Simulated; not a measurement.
The numbers below are computed, except where a source is named.
All-electron atom: the californium ion Cf4+ in [Xe] 4f14 5d10 5f8 6p6 6f2 (not the ground configuration).

Code: a radial shooting solver on a logarithmic mesh with Libxc functionals. Model: Dirac Kohn-Sham, PBE, spin-unpolarised, spherical densities, finite nucleus; open shells fill j = l - 1/2 first; Fermi nuclear charge, rms radius 5.84 fm (estimated from 0.836 A^(1/3) + 0.57 fm).

Energy parts (Ry):
| part | energy |
|---|---|
| total | -66132.2609 |
| kinetic | 83936.7054 |
| electron-nucleus | -173012.9338 |
| Hartree | 24017.2731 |
| exchange-correlation | -1073.3056 |

Orbitals (lengths in bohr, moments of r in powers of bohr; <r^-3> diverges for s and p1/2; r(90%) holds 90 % of the orbital's charge):
orbital  occ.  eigenvalue (Ry)  r(90%)  <r^-3>  small-component weight
1s1/2       2        -9934.964  0.0231       -                1.48e-01
2s1/2       2        -1905.316  0.0814       -                3.53e-02
2p1/2       2        -1844.082  0.0700       -                3.55e-02
2p3/2       4        -1457.047  0.0847   44570                2.92e-02
3s1/2       2        -493.9979   0.198       -                1.22e-02
3p1/2       2        -465.4360   0.190       -                1.22e-02
3p3/2       4        -374.7896   0.217   11370                1.03e-02
3d3/2       4        -329.5727   0.193    2037                1.02e-02
3d5/2       6        -311.8870   0.201    1506                9.79e-03
4s1/2       2        -133.8050   0.414       -                4.55e-03
4p1/2       2        -120.5567   0.414       -                4.45e-03
4p3/2       4        -96.17603   0.467    3108                3.73e-03
4d3/2       4        -75.15238   0.471   529.8                3.52e-03
4d5/2       6        -70.77545   0.486   380.4                3.35e-03
4f5/2       6        -43.08052   0.482   97.62                3.01e-03
4f7/2       8        -41.88091   0.489   90.55                2.94e-03
5s1/2       2        -34.05672   0.831       -                1.55e-03
5p1/2       2        -28.64383   0.864       -                1.46e-03
5p3/2       4        -22.43485   0.977   788.3                1.19e-03
5d3/2       4        -14.46375    1.09   115.1                9.84e-04
5d5/2       6        -13.53107    1.13   81.35                9.27e-04
6p1/2       2         -6.61757    1.92       -                3.53e-04
6p3/2       4         -5.41748    2.19   149.5                2.76e-04
5f5/2       6         -4.76666    1.58   12.29                5.41e-04
5f7/2       2         -4.62188    1.62   11.21                5.21e-04
6f5/2       2         -1.48727    4.87   1.077                6.47e-05
6f7/2       0         -1.47452    4.91   1.014                6.39e-05

The highest occupied level is 6f5/2 at -20.235 eV. The density falls to 0.001 e/bohr^3 at r = 4.73 bohr. The electron density at the nucleus is 1.027e+07 e/bohr^3. Summed over all electrons, <r^2> = 64.76 bohr^2, which gives a Langevin (diamagnetic) susceptibility term of -51.3 x 10^-6 cm^3/mol.

Cost: the calculation behind this needed 0.18 s (wall time) on one thread (processor not recorded).
